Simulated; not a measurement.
Results of a calculation; reference values are marked as such.
Species: Rn. Configuration: [Xe] 4f14 5d9 6s2 6p6 6d1 (not the ground configuration). Level of theory: scalar-relativistic Kohn-Sham, LDA (Slater exchange, VWN5 correlation), spin-unpolarised, spherical densities, point nucleus (a radial shooting solver on a logarithmic mesh with Libxc functionals).

Unscreened Slater integrals over Kohn-Sham orbitals (cm^-1).

integral,value
"F0(6d,6d)",30492
"F2(6d,6d)",13923
"F4(6d,6d)",8641.3
"F0(6d,6p)",41873
"F2(6d,6p)",12964
"G1(6d,6p)",11084
"G3(6d,6p)",6760.4
"F0(6d,6s)",42757
"G2(6d,6s)",4147.0
"F0(6d,5d)",43684
"F2(6d,5d)",4854.3
"F4(6d,5d)",1633.5
"G0(6d,5d)",704.34
"G2(6d,5d)",889.64
"G4(6d,5d)",741.59
"F0(6p,6p)",86429
"F2(6p,6p)",46698
"F0(6p,6s)",95757
"G1(6p,6s)",58697
"F0(6p,5d)",106710
"F2(6p,5d)",34056
"G1(6p,5d)",11151
"G3(6p,5d)",10124
"F0(6s,6s)",110240
"F0(6s,5d)",130330
"G2(6s,5d)",24393
"F0(5d,5d)",186480
"F2(5d,5d)",98586
"F4(5d,5d)",66640

Derived for the open shells (J is the average intra-shell exchange parameter used in DFT+U). 5d: Racah B = F2/49 - 5 F4/441 = 1256 cm^-1, C = 35 F4/441 = 5289 cm^-1, C/B = 4.21, F4/F2 = 0.676, J = (F2 + F4)/14 = 11800 cm^-1. 6d: Racah B = F2/49 - 5 F4/441 = 186.2 cm^-1, C = 35 F4/441 = 685.8 cm^-1, C/B = 3.68, F4/F2 = 0.621, J = (F2 + F4)/14 = 1612 cm^-1.

Time and hardware: the calculation behind this took 0.25 s (wall time) on one thread (processor not recorded).
